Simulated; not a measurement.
Basis sets compared for C6H8CuO10²⁻ (relaxed from a model of trans-[Cu(MeOH)2(ox)2]2-, whose bonding it doesn't keep). Total charge -2; doublet. Geometry PBE-D4/def2-SVP. The program on 2 threads of AMD EPYC 7R13 on a shared host and a share (18 GiB) of an NVIDIA H100 80GB HBM3; times are rough, and most runs start from earlier orbitals.

```xyz
25

C     2.126   -3.683   -0.137
C    -2.079    3.706    0.183
C     1.896    1.930    1.202
C     2.637    0.542    1.229
C    -1.649   -1.778   -0.941
C    -2.283   -0.363   -1.198
Cu    0.162    0.090    0.081
O     0.818   -4.123    0.105
O    -2.555    3.183   -1.027
O     0.708    1.887    0.662
O     2.429    2.945    1.659
O     3.783    0.442    1.677
O     1.933   -0.446    0.748
O    -0.486   -1.745   -0.340
O    -2.237   -2.804   -1.288
O    -3.373   -0.252   -1.759
O    -1.551    0.638   -0.773
H     0.235   -3.329   -0.058
H     2.847   -4.372    0.371
H     2.324   -2.651    0.237
H     2.416   -3.693   -1.228
H    -2.265    2.228   -1.036
H    -2.031    4.821    0.109
H    -1.060    3.341    0.455
H    -2.746    3.489    1.068
```

Single mean-field runs in def2-TZVP are fitted with def2-universal-jkfit. A multiply charged anion in the gas phase is held together partly by the finite basis. At PBE-D4/def2-SVP, PBE-D4/def2-TZVP the highest occupied level of the charge -2 doublet lies above zero (up to 2.03 eV). The electron is either unbound and held by the finite basis, or the level is raised by self-interaction error. In the doublet geometry the species has come apart into loosely held pieces.

```tsv
level	functions	energy (Eh)	HOMO (eV)	LUMO (eV)	wall time
PBE-D4/def2-SVP	295	-2624.1809	2.03	2.90	19 s
PBE0-D4/def2-SVP	295	-2624.1574	-0.15	3.83	15 s
```

Question: Estimate the rows for PBE-D4/def2-TZVP (with forces), PBE0-D4/def2-TZVP.

Answer: 
```
                         level  functions  energy (Eh)  HOMO (eV)  LUMO (eV)  wall time
PBE-D4/def2-TZVP (with forces)        589   -2625.5918       1.58       2.49       22 s
             PBE0-D4/def2-TZVP        589   -2625.5506      -0.54       3.72       19 s
```
